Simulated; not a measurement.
Results of a calculation; reference values are marked as such.
Task: All-electron atom: Cm XX in [Xe] 4f14 5d9. Code: a radial shooting solver on a logarithmic mesh with Libxc functionals. Model: Dirac Kohn-Sham, HCTH/407, spin-unpolarised, spherical densities, point nucleus; open shells fill j = l - 1/2 first. Some entries of the table are withheld. Estimate them.

orbital  occ.  eigenvalue (Ry)  r(max) (bohr)  <r^2> (bohr^2)
1s1/2       2        -9482.172       0.007488       0.0002311
2s1/2       2        -1825.024        0.04539        0.003380
2p1/2       2        -1762.904            (1)        0.002308
2p3/2       4        -1414.259            (2)        0.003468
3s1/2       2        -489.1116         0.1284             (3)
3p1/2       2        -460.9661         0.1186         0.01959
3p3/2       4        -379.6416         0.1373         0.02565
3d3/2       4        -336.0534         0.1052             (4)
3d5/2       6        -319.9572         0.1101             (5)
4s1/2       2        -149.0943         0.2849          0.1003
4p1/2       2              (6)         0.2805         0.09944
4p3/2       4              (7)         0.3162          0.1257
4d3/2       4        -94.35182         0.3030          0.1232
4d5/2       6        -90.38798         0.3130          0.1313
4f5/2       6              (8)         0.2626          0.1206
4f7/2       8              (9)         0.2670          0.1244
5s1/2       2        -55.08589         0.5807          0.4035
5p1/2       2        -49.83411         0.5935          0.4284
5p3/2       4        -44.00586         0.6611          0.5264
5d3/2       4        -36.10589         0.6957          0.6033
5d5/2       5        -35.13922         0.7152          0.6351
6s1/2       0        -27.23602           (10)           1.343
6p1/2       0        -25.05935          1.142           1.466
6p3/2       0        -23.05420          1.253           1.726

Result: 
(1) 2p1/2 r(max) (bohr): 0.03200
(2) 2p3/2 r(max) (bohr): 0.04148
(3) 3s1/2 <r^2> (bohr^2): 0.02190
(4) 3d3/2 <r^2> (bohr^2): 0.01912
(5) 3d5/2 <r^2> (bohr^2): 0.02072
(6) 4p1/2 eigenvalue (Ry): -136.2690
(7) 4p3/2 eigenvalue (Ry): -114.4718
(8) 4f5/2 eigenvalue (Ry): -63.89427
(9) 4f7/2 eigenvalue (Ry): -62.81404
(10) 6s1/2 r(max) (bohr): 1.094

Time and hardware: the run behind this needed 0.24 s (wall time) on one thread of Arm Neoverse N1. The host was shared with other jobs.
